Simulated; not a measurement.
The gradient vanishes at this geometry of [Si(OH)4]+.

```xyz
9

O      0.6965     1.2334    -0.8408
Si     0.1267     0.0224     0.0042
O     -1.2382     0.4731     0.8796
O     -0.9457    -0.8552    -0.9511
O      1.0186    -0.9326     0.8973
H      1.4467     1.8096    -0.6607
H     -1.5963    -0.1138     1.5743
H     -1.4372    -0.4166    -1.6733
H      1.9288    -1.2202     0.7707
```
Charge +1, spin multiplicity 2.

### Question
Minimum or saddle, according to B3LYP (VWN5)/def2-TZVP, unrestricted as run?

### Answer
Minimum. Modes (cm⁻¹): 206, 233, 237, 295, 298, 317, 327, 431, 600, 620, 665, 675, 760, 807, 808, 1022, 1121, 3655, 3676, 3844, 3852. No other multiplicity that converged ends lower. At this point <S²> = 0.76.
